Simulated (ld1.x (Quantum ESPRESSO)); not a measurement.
Pseudopotential generation for silicon (Si): ultrasoft, PBE, scalar-relativistic.

The input file (ld1.x (Quantum ESPRESSO) 7.5):

```
&input
   title='Si', zed=14., rel=1, dft='PBE', iswitch=3,
   config='[Ne] 3s1.5 3p2.5',
   nld=2, rlderiv=2.75, eminld=-3.0, emaxld=5.0, deld=0.02
 /
 &inputp
   pseudotype=3, tm=.true., lloc=-2, rcloc=2.40,
   nlcc=.true., rcore=0.80,
   which_augfun='PSQ', rmatch_augfun_nc=.true.,
   file_pseudopw='Si.UPF', file_wfcaegen='ae.wfc', file_wfcncgen='nc.wfc', file_beta='beta', file_chi='chi', file_wfcusgen='us.wfc'
 /
4
3S  1  0   1.50   0.00  1.10  1.50  0.0
3S  1  0   0.00   0.35  1.10  1.50  0.0
3P  2  1   2.50   0.00  2.30  2.55  0.0
3P  2  1   0.00   0.05  2.30  2.55  0.0
 &test
   configts(1)='3s1.5 3p2.5'
 /
```

Command:

```bash
ld1.x < Si.in > Si.out
```

Output (shortened: banner, matrices, multipoles, cross overlaps and the repeated all-electron block are left out):

```
Program LD1 v.7.5
     --------------------------- All-electron run ----------------------------

     Si
     scalar relativistic calculation

     atomic number is 14.00
     dft =PBE   lsd =0 sic =0 latt =0  beta=0.20 tr2=1.0E-14
     Exchange-correlation= PBE
                           (   1   4   3   4   0   0   0)
     mesh =1141 r(mesh) = 100.57892 a.u. xmin = -7.00 dx = 0.01250
     1 Ry =  13.60569312 eV, c = 137.03599908

     n l     nl                  e(Ry)          e(Ha)          e(eV)
     1 0     1S 1( 2.00)      -131.3279       -65.6640     -1786.8074
     2 0     2S 1( 2.00)       -10.3151        -5.1575      -140.3435
     2 1     2P 1( 6.00)        -7.0851        -3.5425       -96.3971
     3 0     3S 1( 1.50)        -0.8231        -0.4115       -11.1987
     3 1     3P 1( 2.50)        -0.3222        -0.1611        -4.3832

     final scf error:  2.0E-15 reached in  26 iterations

     Etot =    -579.425931 Ry,    -289.712965 Ha,   -7883.491400 eV

     Ekin =     580.857080 Ry,     290.428540 Ha,    7902.963176 eV
     Encl =   -1382.614846 Ry,    -691.307423 Ha,  -18811.433307 eV
     Eh   =     263.580814 Ry,     131.790407 Ha,    3586.199662 eV
     Exc  =     -41.248978 Ry,     -20.624489 Ha,    -561.220930 eV

     normalization and overlap integrals

     s(1S/1S) =  1.000000  <r> =   0.1113  <r2> =    0.0167  r(max) =   0.0723
     s(2S/2S) =  1.000000  <r> =   0.5679  <r2> =    0.3854  r(max) =   0.4543
     s(2P/2P) =  1.000000  <r> =   0.5374  <r2> =    0.3645  r(max) =   0.3861
     s(3S/3S) =  1.000000  <r> =   2.1485  <r2> =    5.3747  r(max) =   1.7744
     s(3P/3P) =  1.000000  <r> =   2.7486  <r2> =    9.0783  r(max) =   2.1403

     ------------------------ End of All-electron run ------------------------

     --------------------- Generating US pseudopotential ---------------------

      Generating local potential from pseudized AE potential:
      Matching radius rcloc =   2.4000
      Enforcing V''(0)=0 (lloc=-2)

      Local pseudo, rcloc= 2.425 Estimated cut-off energy=     5.18 Ry

      Computing core charge for nlcc:

       r > 0.81 : true rho core
       r < 0.81 : rho core = a sin(br)/r    a=  12.02  b=   3.18

      Integrated core pseudo-charge :   4.42
      Wfc-us  3S rcutus= 1.508  Estimated cut-off energy=    18.44 Ry
      Wfc-us  3S rcutus= 1.508  Estimated cut-off energy=    19.98 Ry
      Wfc-us  3P rcutus= 2.550  Estimated cut-off energy=    11.82 Ry
      Wfc-us  3P rcutus= 2.550  Estimated cut-off energy=    12.83 Ry

     Q pseudized with Bessel functions
     Expected ecutrho=     154.2924 due to l1=  0   l2=  1

     ------------------- End of pseudopotential generation -------------------

     Computing logarithmic derivative in   2.76547
     Computing logarithmic derivative in   2.76547
     Computing the partial wave expansion
     R is outside the sphere for l=    0 j= 0.00
     R is outside the sphere for l=    0 j= 0.00
     R is outside the sphere for l=    1 j= 0.00
     R is outside the sphere for l=    1 j= 0.00

     ---------------------- Testing the pseudopotential ----------------------

     Si
     scalar relativistic calculation

     atomic number is 14.00   valence charge is  4.00
     dft =PBE   lsd =0 sic =0 latt =0  beta=0.20 tr2=1.0E-14
     mesh =1141 r(mesh) = 100.57892 xmin = -7.00 dx = 0.01250

     n l     nl             e AE (Ry)        e PS (Ry)    De AE-PS (Ry)
     1 0     3S   1( 1.50)       -0.82309       -0.82309        0.00000
     2 1     3P   1( 2.50)       -0.32216       -0.32216        0.00000

     eps = 4.9E-16  iter =  3

     Etot =    -579.425931 Ry,    -289.712965 Ha,   -7883.491400 eV
     Etotps =   -14.883273 Ry,      -7.441636 Ha,    -202.497241 eV

     Ekin =       2.991683 Ry,       1.495841 Ha,      40.703914 eV
     Encl =     -13.623628 Ry,      -6.811814 Ha,    -185.358897 eV
     Ehrt =       5.770762 Ry,       2.885381 Ha,      78.515215 eV
     Ecxc =      -9.801492 Ry,      -4.900746 Ha,    -133.356086 eV
     (Ecc =      -7.561291 Ry,      -3.780645 Ha,    -102.876599 eV)
     Epseu=      -0.220598 Ry,      -0.110299 Ha,      -3.001387 eV

     ---------------------- End of pseudopotential test ----------------------
```

The ghost test of this file was not conclusive. Its overlap operator is not positive definite in a basis up to 400 Ry (lowest eigenvalue p -194.03), so the file is unfit for use: the generalised eigenproblem breaks down once the basis is large enough, and its test numbers describe a broken file.

Generation and configuration tests took about 1.2 s on one core of a shared server CPU.

Transferability test of the new file with ld1.x, input:

```
&input
   title='Si', zed=14., rel=1, dft='PBE', iswitch=2,
   config='[Ne] 3s1.5 3p2.5'
 /
 &test
   file_pseudo='Si.UPF', nconf=8,
   configts(1)='3s1.5 3p2.5',
   configts(2)='3s2 3p2',
   configts(3)='3s2 3p1',
   configts(4)='3s2 3p0',
   configts(5)='3s2 3p1.5',
   configts(6)='3s1 3p3',
   configts(7)='3s1 3p2',
   configts(8)='3s0 3p4'
 /
```

```bash
ld1.x < Si.test.in > Si.test.out
```

Pseudopotential blocks of its output, shortened (energy terms left out):

```
     ---------------------- Testing the pseudopotential ----------------------

     n l     nl             e AE (Ry)        e PS (Ry)    De AE-PS (Ry)
     1 0     3S   1( 1.50)       -0.82309       -0.82309        0.00000
     2 1     3P   1( 2.50)       -0.32216       -0.32216        0.00000

     eps = 4.9E-16  iter =  3

     Etot =    -579.425931 Ry,    -289.712965 Ha,   -7883.491401 eV
     Etotps =   -14.883273 Ry,      -7.441636 Ha,    -202.497241 eV

     ---------------------- End of pseudopotential test ----------------------

          ---------------------- Testing the pseudopotential ----------------------

     n l     nl             e AE (Ry)        e PS (Ry)    De AE-PS (Ry)
     1 0     3S   1( 2.00)       -0.79473       -0.79441       -0.00031
     2 1     3P   1( 2.00)       -0.29996       -0.29992       -0.00004

     eps = 3.4E-15  iter = 11

     Etot =    -579.674871 Ry,    -289.837436 Ha,   -7886.878407 eV
     Etotps =   -15.132146 Ry,      -7.566073 Ha,    -205.883339 eV
     dEtot_ae =      -0.248940 Ry
     dEtot_ps =      -0.248874 Ry,   Delta E=      -0.000067 Ry

     ---------------------- End of pseudopotential test ----------------------

          ---------------------- Testing the pseudopotential ----------------------

     n l     nl             e AE (Ry)        e PS (Ry)    De AE-PS (Ry)
     1 0     3S   1( 2.00)       -1.39899       -1.39905        0.00006
     2 1     3P   1( 1.00)       -0.85670       -0.85708        0.00038

     eps = 5.6E-15  iter =  9

     Etot =    -579.105988 Ry,    -289.552994 Ha,   -7879.138356 eV
     Etotps =   -14.563118 Ry,      -7.281559 Ha,    -198.141310 eV
     dEtot_ae =       0.319943 Ry
     dEtot_ps =       0.320155 Ry,   Delta E=      -0.000212 Ry

     ---------------------- End of pseudopotential test ----------------------

          ---------------------- Testing the pseudopotential ----------------------

     n l     nl             e AE (Ry)        e PS (Ry)    De AE-PS (Ry)
     1 0     3S   1( 2.00)       -2.09735       -2.09792        0.00058
     2 1     3P   1( 0.00)       -1.50702       -1.50813        0.00112

     eps = 8.3E-16  iter =  9

     Etot =    -577.930541 Ry,    -288.965270 Ha,   -7863.145587 eV
     Etotps =   -13.386846 Ry,      -6.693423 Ha,    -182.137322 eV
     dEtot_ae =       1.495390 Ry
     dEtot_ps =       1.496426 Ry,   Delta E=      -0.001037 Ry

     ---------------------- End of pseudopotential test ----------------------

          ---------------------- Testing the pseudopotential ----------------------

     n l     nl             e AE (Ry)        e PS (Ry)    De AE-PS (Ry)
     1 0     3S   1( 2.00)       -1.08246       -1.08227       -0.00019
     2 1     3P   1( 1.50)       -0.56422       -0.56431        0.00009

     eps = 1.7E-15  iter = 11

     Etot =    -579.460145 Ry,    -289.730073 Ha,   -7883.956911 eV
     Etotps =   -14.917403 Ry,      -7.458702 Ha,    -202.961614 eV
     dEtot_ae =      -0.034214 Ry
     dEtot_ps =      -0.034131 Ry,   Delta E=      -0.000084 Ry

     ---------------------- End of pseudopotential test ----------------------

          ---------------------- Testing the pseudopotential ----------------------

     n l     nl             e AE (Ry)        e PS (Ry)    De AE-PS (Ry)
     1 0     3S   1( 1.00)       -0.84977       -0.85021        0.00045
     2 1     3P   1( 3.00)       -0.34314       -0.34326        0.00012

     eps = 3.7E-15  iter = 13

     Etot =    -579.174028 Ry,    -289.587014 Ha,   -7880.064086 eV
     Etotps =   -14.631287 Ry,      -7.315643 Ha,    -199.068801 eV
     dEtot_ae =       0.251903 Ry
     dEtot_ps =       0.251986 Ry,   Delta E=      -0.000083 Ry

     ---------------------- End of pseudopotential test ----------------------

          ---------------------- Testing the pseudopotential ----------------------

     n l     nl             e AE (Ry)        e PS (Ry)    De AE-PS (Ry)
     1 0     3S   1( 1.00)       -1.45287       -1.45417        0.00130
     2 1     3P   1( 2.00)       -0.90305       -0.90362        0.00057

     eps = 5.2E-16  iter =  9

     Etot =    -578.559853 Ry,    -289.279926 Ha,   -7871.707807 eV
     Etotps =   -14.016798 Ry,      -7.008399 Ha,    -190.708248 eV
     dEtot_ae =       0.866078 Ry
     dEtot_ps =       0.866475 Ry,   Delta E=      -0.000397 Ry

     ---------------------- End of pseudopotential test ----------------------

          ---------------------- Testing the pseudopotential ----------------------

     n l     nl             e AE (Ry)        e PS (Ry)    De AE-PS (Ry)
     1 0     3S   1( 0.00)       -0.89898       -0.90071        0.00173
     2 1     3P   1( 4.00)       -0.38210       -0.38268        0.00058

     eps = 5.8E-15  iter = 14

     Etot =    -578.662175 Ry,    -289.331088 Ha,   -7873.099979 eV
     Etotps =   -14.118713 Ry,      -7.059357 Ha,    -192.094879 eV
     dEtot_ae =       0.763755 Ry
     dEtot_ps =       0.764559 Ry,   Delta E=      -0.000804 Ry

     ---------------------- End of pseudopotential test ----------------------
```
